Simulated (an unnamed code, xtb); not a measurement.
One start relaxed at several levels (xtb for GFN2-xTB, else the unnamed code in def2-TZVP; the unnamed code runs unrestricted): C3H9OSi (intended: SMILES [CH2][Si](C)(C)O), torsions set: C3-Si2-C4-H11 = 90 deg, C3-Si2-O5-H14 = 90 deg.

```xyz
14

C     -1.9491     0.1602    -0.4142
Si    -0.2273     0.1388     0.2587
C      0.3674    -1.6743     0.4338
C      1.0069     1.0770    -0.8468
O     -0.1280     0.9190     1.6962
H     -2.7935     0.5347     0.1352
H     -2.1900    -0.2089    -1.3959
H     -0.2843    -2.2496     1.0852
H      1.3689    -1.7121     0.8515
H      0.3903    -2.1717    -0.5289
H      0.7183     1.0115    -1.8906
H      2.0064     0.6669    -0.7515
H      1.0473     2.1260    -0.5739
H      0.6662     1.3829     1.9413
```
Charge 0, spin multiplicity 2.

Bonds are judged by distance (1.2 times the sum of covalent radii, 1.32 for bridging hydrogen, 1.5 where pieces are held stiffly; atoms across a flat four-ring of two O, N, S or halogen bridges, and doubly bridged s-block atoms, are not joined).

The multiplicity alone is fixed; the levels may sit in different spatial states.

| level | first stationary point | lowering from it (kcal/mol) | final structure | point group | C–Si bonds (Å) | O–Si bonds (Å) | C–H bonds (Å) | lowest mode (cm⁻¹) | rough cost (core-s, shared machine) |
|---|---|---|---|---|---|---|---|---|---|
| GFN2-xTB | minimum | 0.0 | same bonds | Cs | 1.843 to 1.914 | 1.640 | 1.074 to 1.087 | 101 | - |
| PBE | minimum | 0.0 | same bonds | Cs | 1.846 to 1.886 | 1.677 | 1.093 to 1.102 | 68 | 700 |
| PBE0 | minimum | 0.0 | same bonds | Cs | 1.840 to 1.873 | 1.658 | 1.086 to 1.094 | 53 | 1000 |

GFN2-xTB: Another start of this set ends 0.40 kcal/mol lower at this level (same bonds; that end against this one: another conformation or arrangement; C1).
GFN2-xTB: This xTB method has no spin polarisation; the multiplicity only sets the occupations.
PBE: Another start of this set ends 0.72 kcal/mol lower at this level (same bonds; that end against this one: another conformation, C–Si–C–H torsions 11/57/58/59/61° against 57/60°; C1).
PBE, PBE0: At the end point <S²> = 0.75.
PBE0: Another start of this set ends 0.64 kcal/mol lower at this level (same bonds; that end against this one: another conformation, C–Si–C–H torsions 13/57/59/61° against 57/58/59/60/61°; C1).
